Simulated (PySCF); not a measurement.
NMR parameters of Ga(TeMe2)H3

Ga(TeMe2)H3, C2H9GaTe, point group C1.

Bonds: Ga1-Te2 2.780 Å, Te2-C3 2.144 Å, Te2-C4 2.144 Å. Ga1 carries H11, H12, H13; C3 carries H5, H6, H7; C4 carries H8, H9, H10.

GIAO calculations in PySCF 2.14 on the PBE0-D3(BJ)/def2-SVP structure: isolated species, scalar relativity only through the core potential, equivalent atoms averaged; basis pcSseg-1 (pcSseg-2 on Ga, def2-TZVP on Te).

Q: Give the isotropic shieldings (ppm) with B3LYP, PBE, PBE0.

A: 
```json
{"atoms": "Ga1", "environment": "Ga bonded to Te, 3 H", "B3LYP": "1514", "PBE": "1483", "PBE0": "1548"}
{"atoms": "C3/C4", "environment": "carbon bonded to Te, 3 H", "B3LYP": "167.5", "PBE": "167.1", "PBE0": "173.7"}
{"atoms": "H11/H12/H13", "environment": "hydrogen on a Ga bonded to Te", "B3LYP": "27.20", "PBE": "26.83", "PBE0": "27.06"}
{"atoms": "H5/H6/H7/H8/H9/H10", "environment": "hydrogen on a carbon bonded to Te", "B3LYP": "29.74", "PBE": "29.53", "PBE0": "29.62"}
{"atoms": "HOMO–LUMO gap (eV)", "environment": "–", "B3LYP": "5.59", "PBE": "4.17", "PBE0": "6.02"}
```

Q: And the chemical shifts, against references computed in the same way?

A: 
```json
{"atoms": "Ga1", "nucleus, reference": "71Ga, [Ga(H2O)6]3+", "B3LYP": "284", "PBE": "264", "PBE0": "269"}
{"atoms": "C3/C4", "nucleus, reference": "13C, TMS", "B3LYP": "11.7", "PBE": "13.0", "PBE0": "10.7"}
{"atoms": "H11/H12/H13", "nucleus, reference": "1H, TMS", "B3LYP": "4.19", "PBE": "4.37", "PBE0": "4.21"}
{"atoms": "H5/H6/H7/H8/H9/H10", "nucleus, reference": "1H, TMS", "B3LYP": "1.65", "PBE": "1.67", "PBE0": "1.65"}
```

Q: Which part of the shielding of Ga1 depends on the functional?

A: Diamagnetic: B3LYP 2640, PBE 2641, PBE0 2641 ppm; paramagnetic: B3LYP -1126, PBE -1158, PBE0 -1093 ppm. The diamagnetic part, set mainly by inner electrons, hardly moves; the paramagnetic part goes with low-lying magnetically allowed excitations and carries the spread.

Te is described by an effective core potential, so it has no shielding of its own here; spin–orbit effects on the atoms bonded to it, which can be large, are absent, and the values of these neighbours are rough. Relativistic effects, spin–orbit coupling among them, are left out; they matter for Ga and for the light atoms bonded to it.

Cost: 3 timed runs behind this (inputs of 13 atoms) took 64 s to 1.9 min of wall time each, on one thread of Intel Xeon at 2.5 GHz. The hosts were shared with other jobs, which can slow a run.
